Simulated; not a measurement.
The gradient vanishes at this geometry of Al(O)H.

```xyz
3

Al    -0.0038     0.0000    -0.0001
O      1.5605     0.0000     0.0202
H     -1.5568     0.0000    -0.0200
```
Charge 0, spin multiplicity 1.

### Question
A frequency calculation with Hartree-Fock/def2-TZVP, restricted follows. What does it show?

### Answer
Minimum. Modes (cm⁻¹): 493, 493, 1199, 2111.
